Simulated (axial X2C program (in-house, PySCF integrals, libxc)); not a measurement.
**Estimating the spin–orbit splitting of the π levels of RbAt**

Calculated with an axial X2C code built on PySCF integrals. Spin-free means the one-electron spin-free X2C Hamiltonian; two-component (2c) means X2C with spin–orbit coupling and atomic mean-field two-electron Coulomb and Gaunt terms, so the difference of the two also holds small scalar two-electron terms. Basis: At dyall-cv3z [12s14p10d5f1g], Rb dyall-cv3z [12s13p8d4f1g] (cores contracted in-house); Gaussian nuclei, density fitting, unrestricted open shells. Masses: At 209.987 u, Rb 84.912 u.

Hartree–Fock at 3.294 Å, closed shell. Valence p splittings ε(p3/2) − ε(p1/2) of spherical Dirac–Hartree–Fock atoms with fractionally filled p shells: At 6p 3.442 eV.

```tsv
filled π level (eV), spin-free	At p share	Rb p share
-7.33	0.94	< 0.02
```

Problem. In first order a p shell splits by 3ζ/2 and a π orbital by ζ. Estimate the splitting of each π level from the shares.

Solution. level -7.33 eV: (2/3) × (0.94 × 3.442) = 2.15 eV.

The two-component Hartree–Fock calculation gives:

```
ε(ω = 1/2) (eV)  σ share of it  ε(ω = 3/2) (eV)  splitting (eV)  estimate (eV)
         -9.878           0.37           -6.428            3.45           2.15
```

The estimate leaves out the mixing of π1/2 with σ1/2 levels, which pushes the ω = 1/2 spinor up or down, the d and f parts of the orbital, small shares of the strongly split outer-core p shell of a metal, the Gaunt term (absent from the atomic values), and the change of the atomic p orbitals with charge; Löwdin shares depend on the basis.

Timing: 3 timed runs behind this (inputs of 2 atoms) needed 2.7 to 45 s of wall time each, on 2 threads of Arm Neoverse V2. The hosts were shared with other jobs, which can slow a run.
